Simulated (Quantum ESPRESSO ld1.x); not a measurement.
Valence configurations of neutral protactinium (all share [Rn]). Calculated with ld1.x of Quantum ESPRESSO 7.5: scalar-relativistic Kohn-Sham, LDA (Slater exchange, Perdew-Wang correlation), spin-polarised, spherical densities, point nucleus; open shells are filled with parallel spins first. Energies are relative to 5f2 6d1 7s2; eigenvalues in eV for spin up.

valence              E (eV)  moment (Bohr magnetons)   e(5f)   e(6d)   e(7p)   e(7s)
5f2 6d1 7s2           0.000                        3  -2.905  -2.782       -  -4.518
5f3 7s2               0.622                        3  -0.696       -       -  -4.087
5f2.5 6d1 7s1.5       0.797                        4  -1.370  -2.284       -  -4.278
5f2 6d2 7s1           0.943                        5  -2.063  -2.454       -  -4.398
5f2.5 6d1 7s0.5 7p1   3.388                        5  -2.570  -3.302  -1.974  -5.159
5f3 6d1 7s0.5 7p0.5   3.440                        5  -0.798  -2.395  -1.586  -4.495
5f1 6d1 7s2 7p1       3.643                        3  -8.069  -5.289  -2.322  -6.188
6d3 7s2               4.169                        3       -  -4.458       -  -5.311
5f2 6d1 7p2           5.913                        5  -5.340  -4.806  -2.634       -
6d1 7s2 7p2          11.810                        3       -  -7.931  -3.194  -7.777

NIST lists [Rn] 5f2 6d1 7s2 as the ground configuration; this level of theory agrees among the configurations tried. The energies are those of spherical high-spin densities, not of single terms.

Time and hardware: 10 timed runs behind this needed 1.1 to 1.5 s of wall time each (median 1.2 s), on one thread (processor not recorded).
